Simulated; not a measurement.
Values are calculated unless marked as measured or tabulated.
Ionisation ladder of americium, from Am I to Am XXII. Each ion is in the ground configuration listed by NIST, and IE = E(next ion) - E(this ion). Code: a radial shooting solver on a logarithmic mesh with Libxc functionals. Model: scalar-relativistic Kohn-Sham, PBEsol, spin-polarised, spherical densities, finite nucleus; open shells are filled with parallel spins first (spin-orbit coupling, left out, can overturn this in heavy ions); Fermi nuclear charge, rms radius 5.9048 fm.

| species | configuration | E (hartree) | IE, Delta-SCF (eV) | -e(HOMO) (eV) | HOMO | <r> HOMO (bohr) | IE, NIST (eV) | kind | error (eV) |
|---|---|---|---|---|---|---|---|---|---|
| Am I | [Rn] 5f7 7s2 | -30359.0863 | 5.807 | 3.616 | 7s down | 4.20 | 5.974 | exp. | -0.167 |
| Am II | [Rn] 5f7 7s1 | -30358.8729 | 12.194 | 9.509 | 7s up | 3.64 | 11.7 | semi-emp. | +0.494 |
| Am III | [Rn] 5f7 | -30358.4248 | 24.036 | 17.339 | 5f up | 1.30 | 21.7 | semi-emp. | +2.336 |
| Am IV | [Rn] 5f6 | -30357.5415 | 38.392 | 30.923 | 5f up | 1.23 | 36.8 | semi-emp. | +1.592 |
| Am V | [Rn] 5f5 | -30356.1306 | 54.076 | 45.983 | 5f up | 1.18 | 50 | theory | +4.076 |
| Am VI | [Rn] 5f4 | -30354.1433 | 70.887 | 62.257 | 5f up | 1.13 | 68 | theory | +2.987 |
| Am VII | [Rn] 5f3 | -30351.5382 | 97.401 | 79.584 | 5f up | 1.10 | 95 | theory | +2.401 |
| Am VIII | [Hg] 5f3 6p5 | -30347.9588 | 111.08 | 95.471 | 5f up | 1.08 | 110 | theory | +1.1 |
| Am IX | [Hg] 5f3 6p4 | -30343.8768 | 124.82 | 111.85 | 5f up | 1.06 | 125 | theory | -0.2 |
| Am X | [Hg] 5f3 6p3 | -30339.2896 | 144.49 | 128.70 | 5f up | 1.05 | 141 | theory | +3.5 |
| Am XI | [Hg] 5f3 6p2 | -30333.9797 | 155.88 | 145.60 | 5f up | 1.03 | 163 | theory | -7.1 |
| Am XII | [Hg] 5f2 6p2 | -30328.2513 | 176.88 | 166.25 | 5f up | 1.01 | 184 | theory | -7.1 |
| Am XIII | [Hg] 5f1 6p2 | -30321.7510 | 198.58 | 187.30 | 6p up | 1.38 | 206 | theory | -7.4 |
| Am XIV | [Hg] 6p2 | -30314.4533 | 213.50 | 205.65 | 6p up | 1.35 | 225 | theory | -11.5 |
| Am XV | [Hg] 6p1 | -30306.6072 | 229.41 | 221.62 | 6p up | 1.34 | 242 | theory | -12.6 |
| Am XVI | [Hg] | -30298.1766 | 289.20 | 280.34 | 6s | 1.18 | 284 | theory | +5.2 |
| Am XVII | [Xe] 4f14 5d10 6s1 | -30287.5486 | 309.27 | 300.28 | 6s up | 1.16 | 305 | theory | +4.3 |
| Am XVIII | [Xe] 4f14 5d10 | -30276.1832 | 429.74 | 416.02 | 5d | 0.773 | 424 | theory | +5.7 |
| Am XIX | [Xe] 4f14 5d9 | -30260.3904 | 457.99 | 444.11 | 5d down | 0.765 | 451 | theory | +7.0 |
| Am XX | [Xe] 4f14 5d8 | -30243.5594 | 486.56 | 472.55 | 5d down | 0.757 | 481 | theory | +5.6 |
| Am XXI | [Xe] 4f14 5d7 | -30225.6787 | 515.40 | 501.28 | 5d down | 0.750 | 511 | theory | +4.4 |
| Am XXII | [Xe] 4f14 5d6 | -30206.7382 | 544.44 | 530.24 | 5d down | 0.742 | 541 | theory | +3.4 |

Reference values: NIST Atomic Spectra Database (exp. = measured, semi-emp. = semi-empirical, theory = theoretical value adopted there). Errors are taken from the NIST values before rounding. The ionisation energy per charge of the ion left behind rises most, in proportion, at Am III ([Rn] 5f7), from 6.097 to 8.012 eV. Against the entries that are not theoretical the mean signed error is +4.1 % and the largest +10.8 %. Open shells are spherical and high-spin; term and fine-structure splittings are not resolved. Spin-orbit splitting is averaged out at the scalar-relativistic level.

Timing: 23 timed runs behind this took 0.26 to 0.35 s of wall time each (median 0.29 s), on one thread (processor not recorded).
